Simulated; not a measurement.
Ionisation ladder of tantalum, from Ta to Ta21+. Each ion is in the ground configuration listed by NIST, and IE = E(next ion) - E(this ion). Calculated with a radial shooting solver on a logarithmic mesh with Libxc functionals: scalar-relativistic Kohn-Sham, PBE, spin-polarised, spherical densities, finite nucleus; open shells are filled with parallel spins first (spin-orbit coupling, left out, can overturn this in heavy ions); Fermi nuclear charge, rms radius 5.3507 fm.

\begin{tabular}{lrrrrrrrrr}
species & configuration & E (hartree) & IE, Delta-SCF (eV) & -e(HOMO) (eV) & HOMO & <r> HOMO (bohr) & IE, NIST (eV) & kind & error (eV) \\ \hline
Ta & [Xe] 4f14 5d3 6s2 & -15602.3310 & 7.374 & 4.207 & 5d up & 2.21 & 7.550 & exp. & -0.175 \\
Ta+ & [Xe] 4f14 5d3 6s1 & -15602.0600 & 15.687 & 11.341 & 5d up & 2.09 & 16.2 & semi-emp. & -0.513 \\
Ta2+ & [Xe] 4f14 5d3 & -15601.4835 & 24.415 & 19.180 & 5d up & 1.97 & 23 & theory & +1.315 \\
Ta3+ & [Xe] 4f14 5d2 & -15600.5863 & 35.638 & 29.857 & 5d up & 1.84 & 35 & theory & +0.638 \\
Ta4+ & [Xe] 4f14 5d1 & -15599.2766 & 47.789 & 41.588 & 5d up & 1.73 & 48.27 & semi-emp. & -0.483 \\
Ta5+ & [Xe] 4f14 & -15597.5204 & 95.048 & 82.326 & 4f & 0.632 & 94.01 & semi-emp. & +1.038 \\
Ta6+ & [Xe] 4f13 & -15594.0275 & 123.05 & 108.00 & 4f down & 0.611 & 119 & theory & +4.0 \\
Ta7+ & [Kr] 4d10 4f13 5s2 5p5 & -15589.5056 & 140.61 & 128.18 & 4f down & 0.605 & 139 & theory & +1.6 \\
Ta8+ & [Kr] 4d10 4f13 5s2 5p4 & -15584.3383 & 158.42 & 148.96 & 4f down & 0.599 & 159 & theory & -0.6 \\
Ta9+ & [Kr] 4d10 4f13 5s2 5p3 & -15578.5164 & 181.51 & 170.32 & 4f down & 0.592 & 180 & theory & +1.5 \\
Ta10+ & [Kr] 4d10 4f13 5s2 5p2 & -15571.8460 & 200.56 & 191.11 & 5p up & 1.13 & 213 & theory & -12.4 \\
Ta11+ & [Kr] 4d10 4f13 5s2 5p1 & -15564.4756 & 219.79 & 210.27 & 5p up & 1.11 & 235 & theory & -15.2 \\
Ta12+ & [Kr] 4d10 4f13 5s2 & -15556.3985 & 255.88 & 239.62 & 4f down & 0.581 & 262 & theory & -6.1 \\
Ta13+ & [Kr] 4d10 4f12 5s2 & -15546.9952 & 289.35 & 272.38 & 4f down & 0.566 & 304 & theory & -14.6 \\
Ta14+ & [Kr] 4d10 4f11 5s2 & -15536.3617 & 332.79 & 306.57 & 4f down & 0.553 & 338 & theory & -5.2 \\
Ta15+ & [Kr] 4d10 4f11 5s1 & -15524.1320 & 359.14 & 333.22 & 4f down & 0.547 & 363 & theory & -3.9 \\
Ta16+ & [Kr] 4d10 4f11 & -15510.9338 & 379.40 & 361.03 & 4f down & 0.543 & 396 & theory & -16.6 \\
Ta17+ & [Kr] 4d10 4f10 & -15496.9912 & 417.01 & 398.02 & 4f down & 0.532 & 439 & theory & -22.0 \\
Ta18+ & [Kr] 4d10 4f9 & -15481.6665 & 455.84 & 436.25 & 4f down & 0.521 & 482 & theory & -26.2 \\
Ta19+ & [Kr] 4d10 4f8 & -15464.9147 & 495.84 & 475.69 & 4f down & 0.511 & 530 & theory & -34.2 \\
Ta20+ & [Kr] 4d10 4f7 & -15446.6928 & 547.54 & 526.39 & 4f up & 0.498 & 570 & theory & -22.5 \\
Ta21+ & [Kr] 4d10 4f6 & -15426.5713 & 590.68 & 568.97 & 4f up & 0.489 & 610 & theory & -19.3 \\
\end{tabular}

Reference values: NIST Atomic Spectra Database (exp. = measured, semi-emp. = semi-empirical, theory = theoretical value adopted there). Errors are taken from the NIST values before rounding. The ionisation energy per charge of the ion left behind rises most, in proportion, at Ta5+ ([Xe] 4f14), from 9.558 to 15.841 eV. Against the entries that are not theoretical the mean signed error is -1.3 % and the largest -3.2 %. Open shells are spherical and high-spin; term and fine-structure splittings are not resolved. Spin-orbit splitting is averaged out at the scalar-relativistic level.

Time and hardware: 23 timed runs behind this took 0.23 to 0.38 s of wall time each (median 0.31 s), on one thread (processor not recorded).
